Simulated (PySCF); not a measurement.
Two-component Hartree-Fock for At (astatine, neutral)

Start: [Xe] 4f14 5d10 6s2 6p5; 6p1/2 filled at m_j = -1/2, +1/2; 6p3/2 filled at m_j = -1/2, +1/2, +3/2. Calculated with PySCF 2.14 in x2c-SVPall-2c (7s11p7d2f, 89 functions): generalised Hartree-Fock with the X2C-1e Hamiltonian and a Gaussian nucleus; one run each with spin-orbit coupling (SO) switched off, then screened by Boettger's factors.

```
spinor shell  electrons  ε, spin-free (eV)  ε, screened SO (eV)  weight of nominal j (screened SO)  rms radius, screened SO (bohr)
       1s1/2          2           -96278.6             -96229.5                              1.000                          0.0172
       2s1/2          2           -17616.7             -17600.7                              1.000                          0.0695
       2p1/2          2           -15010.8             -16902.1                              1.000                          0.0585
       2p3/2          4           -15010.8             -14296.6                              1.000                          0.0672
       3s1/2          2            -4373.1              -4367.3                              1.000                           0.177
       3p1/2          2            -3623.2              -4051.8                              1.000                           0.169
       3p3/2          4            -3623.2              -3456.7                              1.000                           0.186
       3d3/2          4            -2876.1              -2947.4                              1.000                           0.163
       3d5/2          6            -2876.1              -2823.3                              1.000                           0.167
       4s1/2          2            -1070.5              -1068.2                              1.000                           0.386
       4p1/2          2            -820.90              -928.53                              1.000                           0.388
       4p3/2          4            -820.90              -778.08                              1.000                           0.423
       4d3/2          4            -535.33              -550.82                              1.000                           0.432
       4d5/2          6            -535.33              -522.64                              1.000                           0.438
       4f5/2          6            -222.00              -224.31                              1.000                           0.452
       4f7/2          8            -222.00              -217.87                              1.000                           0.455
       5s1/2          2            -211.94              -211.09                              1.000                           0.844
       5p1/2          2            -137.43              -158.95                              1.000                           0.895
       5d3/2          4            -49.102              -50.973                              0.999                            1.19
       5d5/2          6            -49.102              -46.833                              1.000                            1.21
       6s1/2          2            -25.166              -24.945                              1.000                            2.15
       6p1/2          2             -9.995              -12.334                              0.986                            2.56
       6p3/2          3             -9.995               -8.913                              0.991                            2.83
```

**Question.** Where does 5p3/2 lie, and what is the 5p spin-orbit splitting (screened SO)?

**Answer.** At -128.42 eV, 30.529 eV above 5p1/2.

```csv
quantity,spin-free,screened SO
E (hartree),-22848.06521,-22896.37903
M_J,3/2,3/2
⟨J²⟩,3.755,3.755
⟨L²⟩,2.004,2.264
⟨S²⟩,0.752,1.017
```

Each row is a mean over spinors that exchange with the open shell spreads, by up to 1.992 eV (6s1/2).

Breit and QED terms are absent; they matter most for the inner s and p1/2 levels.

Densities and radii are taken from the X2C orbitals without a picture-change correction, which distorts them close to the nucleus.

Without spin-orbit coupling the j labels of p, d and f shells carry no meaning; the spin-free column gives the mean over the occupied spinors of each nl shell.
